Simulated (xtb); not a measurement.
formaldehyde (CH2O), singlet, at a GFN2-xTB geometry, atoms displaced at random by about 0.06 Å a coordinate; GFN2-xTB (xtb).

Starting point, a job that works:

Here is a job for xtb.
```
$ xtb mol.xyz --gfn 2 --chrg 0 --uhf 0 --opt --json

# file mol.xyz
4

O     -0.08483751    -0.07691288     0.63310624
C      0.03398309     0.08364700    -0.54593934
H      0.10013490     0.90922024    -1.13855477
H      0.08387952    -0.87905578    -1.01277095
```

It converges to -7.17565 Eh.

Edit:
```diff
-$ xtb mol.xyz --gfn 2 --chrg 0 --uhf 0 --opt --json
+$ xtb mol.xyz --gfn 3 --chrg 0 --uhf 0 --opt --json
```

### Question
Predict the outcome of the edited job.

### Answer
--gfn 3 names no method. The program accepts it and gives the same energy as the correct input, -7.17565 Eh, so here the slip does no harm.

Edit:
```diff
-$ xtb mol.xyz --gfn 2 --chrg 0 --uhf 0 --opt --json
+$ xtb mol.xyz --gfn 2 --chrg 0 --uhf 0 --opt --optimise --json
```

### Question
Predict the outcome of the edited job.

### Answer
An option is misspelt. The program ignores the option; the run is otherwise unchanged.

Edit:
```diff
-$ xtb mol.xyz --gfn 2 --chrg 0 --uhf 0 --opt --json
+$ xtb mol.xyz --gfn 2 --chrg 0 --uhf 0 --opt --alpb acetoe --json
```

### Question
Predict the outcome of the edited job.

### Answer
The solvent name is misspelt. The program stops before any SCF cycle: `-1- solv_model_loadInternalParam: solvent: 'acetoe' is not parametrized`.
